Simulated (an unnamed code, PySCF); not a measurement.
C2H5FO2Si, SMILES C1([SiH3])(F)OCO1. Atoms are numbered in the order given.

```xyz
11

F     -1.6828    -0.0424     0.0000
C     -0.3145    -0.0858     0.0000
Si     0.3894     1.7095     0.0000
O      0.1611    -0.9288    -1.0233
C      0.6547    -1.7860     0.0000
O      0.1611    -0.9288     1.0233
H      1.8734     1.6039     0.0000
H     -0.0857     2.4078    -1.2237
H     -0.0857     2.4078     1.2237
H      1.7568    -1.8602     0.0000
H      0.1906    -2.7898     0.0000
```
Charge 0, spin multiplicity 1.

Coordinates come from a B3LYP-D3(BJ)/def2-SVP optimisation. This is a generated structure with no PubChem entry under its InChIKey; it may be hypothetical.

Two levels are set side by side: PBE-D3(BJ)/def2-SVP (unnamed code) and B3LYP-D3(BJ)/def2-SVP (unnamed code). Each level has its own optimised geometry; the coordinates shown are those of the second. Frequencies come from the Hessian of PySCF at each geometry. Differences are taken from unrounded values.

| quantity | B3LYP-D3(BJ) |
|---|---|
| mean bond length (Å) | 1.421 |
| bond F1–C2 (Å) | 1.369 |
| bond C2–Si3 (Å) | 1.928 |
| bond C2–O4 (Å) | 1.409 |
| bond C2–O6 (Å) | 1.409 |
| bond O4–C5 (Å) | 1.423 |
| bond C5–O6 (Å) | 1.423 |
| bond Si3–H7 (Å) | 1.488 |
| bond Si3–H8 (Å) | 1.487 |
| bond Si3–H9 (Å) | 1.487 |
| bond C5–H10 (Å) | 1.105 |
| bond C5–H11 (Å) | 1.106 |
| highest harmonic wavenumber (cm⁻¹) | 3080 |
| mean harmonic wavenumber (cm⁻¹) | 1138 |
| zero-point energy (kcal/mol) | 43.91 |

Problem. What does PBE-D3(BJ) give, and how far is it from B3LYP-D3(BJ)? (An estimate is asked for; the answer gives what the named calculation found.)

Solution. 
```tsv
quantity	PBE-D3(BJ)	PBE-D3(BJ) minus B3LYP-D3(BJ)
mean bond length (Å)	1.431	0.010
bond F1–C2 (Å)	1.379	0.010
bond C2–Si3 (Å)	1.938	0.009
bond C2–O4 (Å)	1.416	0.008
bond C2–O6 (Å)	1.416	0.008
bond O4–C5 (Å)	1.429	0.006
bond C5–O6 (Å)	1.429	0.006
bond Si3–H7 (Å)	1.501	0.014
bond Si3–H8 (Å)	1.500	0.013
bond Si3–H9 (Å)	1.500	0.013
bond C5–H10 (Å)	1.115	0.010
bond C5–H11 (Å)	1.116	0.010
highest harmonic wavenumber (cm⁻¹)	2990	-90
mean harmonic wavenumber (cm⁻¹)	1098	-39
zero-point energy (kcal/mol)	42.38	-1.52
```

Exact exchange shortens and stiffens bonds; PBE has none. Differences between two approximate levels are no errors against the true value.
